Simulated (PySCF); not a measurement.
The PySCF input:
```python
from pyscf import gto, scf, dft

mol = gto.Mole()
mol.atom = '''
    C     1.271440    0.261364    0.150511
    C     0.042259   -0.445716   -0.265651
    C    -1.303068    0.062008    0.075446
    H     2.102005   -0.434697    0.271268
    H     1.116034    0.796148    1.086836
    H     1.586389    1.001465   -0.598405
    H     0.124515   -1.233132   -0.995579
    H    -2.022267   -0.754058    0.151017
    H    -1.684198    0.748208   -0.693765
    H    -1.286263    0.610127    1.016792
'''
mol.basis = 'def2-svp'
mol.charge = 0
mol.spin = 1
mol.verbose = 4
mol.symmetry = True
mol.build()

mf = dft.UKS(mol)
mf.xc = 'lda,vwn'
mf.kernel()
mf.analyze()
```

Problem. Give the <S^2> at the level PySCF with SVWN5/def2-SVP.

Solution. 0.752

Problem. What number of basis functions does SVWN5/def2-SVP give?

Solution. 77

Problem. What is the computed HOMO energy (SVWN5/def2-SVP)?

Solution. -3.69 eV

Problem. What total energy does SVWN5/def2-SVP give?

Solution. -117.2347 Eh

Problem. Predict the nuclear repulsion energy from SVWN5/def2-SVP.

Solution. 75.9040 Eh

Problem. Predict the dipole moment from SVWN5/def2-SVP.

Solution. 0.27 D

These values belong to the state on which the SCF converged, which isn't shown to be the lowest.
